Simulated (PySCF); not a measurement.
BH₃N, SMILES N[BH] (connectivity only; charge and spin as stated), charge +1, multiplicity 1. Heavy atoms are numbered as in [BH:1][NH2:2]. Hydrogens are named by the atom that carries them.

Geometry: TPSSh-D3(BJ)/def2-TZVP. The multiplicity is an assumed one; other spin states were not compared. The isomer is the one that the SMILES or the coordinates give; other isomers of the formula were not compared.

Level of theory: B3LYP/def2-TZVPD in PySCF.

Mulliken values depend strongly on the basis, most of all with diffuse functions as here. Atomic charges (e), one atom of each kind:

| atom | Mulliken | IAO | meta-Löwdin |
|---|---|---|---|
| B1 (BH) | 0.17 | 0.60 | [?] |
| N2 (NH2) | -0.01 | -0.50 | [?] |
| H on B1 | 0.20 | 0.14 | [?] |
| H on N2 | 0.32 | 0.38 | [?] |

Question: Complete the blanks. (An estimate is asked for; the answer gives what the named calculation found.)

Answer: 
- B1 (BH), meta-Löwdin: 0.53
- N2 (NH2), meta-Löwdin: -0.35
- H on B1, meta-Löwdin: 0.14
- H on N2, meta-Löwdin: 0.34
